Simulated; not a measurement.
Db4+, 101 electrons, occupied as [Rn] 5f14 6d1 (the NIST ground configuration). All-electron calculation, scalar-relativistic Kohn-Sham, r2SCAN, spin-polarised, spherical densities, finite nucleus; open shells are filled with parallel spins first (spin-orbit coupling, left out, can overturn this in heavy ions); meta-GGA in the generalised Kohn-Sham scheme; Fermi nuclear charge, rms radius 5.96 fm (estimated from 0.836 A^(1/3) + 0.57 fm). Program: a radial shooting solver on a logarithmic mesh with Libxc functionals.

Unscreened Slater integrals over Kohn-Sham orbitals (eV). They are taken over the spin-up orbitals.

\begin{tabular}{lr}
integral & value \\ \hline
F0(6d,6d) & 12.663 \\
F2(6d,6d) & 6.8641 \\
F4(6d,6d) & 4.6261 \\
F0(6d,5f) & 15.598 \\
F2(6d,5f) & 4.8788 \\
F4(6d,5f) & 2.5030 \\
G1(6d,5f) & 2.1129 \\
G3(6d,5f) & 1.7555 \\
G5(6d,5f) & 1.3737 \\
F0(6d,6p) & 14.431 \\
F2(6d,6p) & 7.1389 \\
G1(6d,6p) & 7.9828 \\
G3(6d,6p) & 5.0433 \\
F0(6d,6s) & 15.157 \\
G2(6d,6s) & 3.8376 \\
F0(5f,5f) & 27.671 \\
F2(5f,5f) & 13.888 \\
F4(5f,5f) & 9.1486 \\
F6(5f,5f) & 6.7518 \\
F0(5f,6p) & 20.476 \\
F2(5f,6p) & 8.5526 \\
G2(5f,6p) & 4.8197 \\
G4(5f,6p) & 3.6847 \\
F0(5f,6s) & 23.972 \\
G3(5f,6s) & 6.8424 \\
F0(6p,6p) & 17.686 \\
F2(6p,6p) & 9.7257 \\
F0(6p,6s) & 19.383 \\
G1(6p,6s) & 11.720 \\
F0(6s,6s) & 21.997 \\
\end{tabular}

Derived for the open shells (J is the average intra-shell exchange parameter used in DFT+U). 6d: Racah B = F2/49 - 5 F4/441 = 0.08763 eV, C = 35 F4/441 = 0.3672 eV, C/B = 4.19, F4/F2 = 0.674, J = (F2 + F4)/14 = 0.8207 eV.

The run behind this took 0.34 s on one thread (processor not recorded).
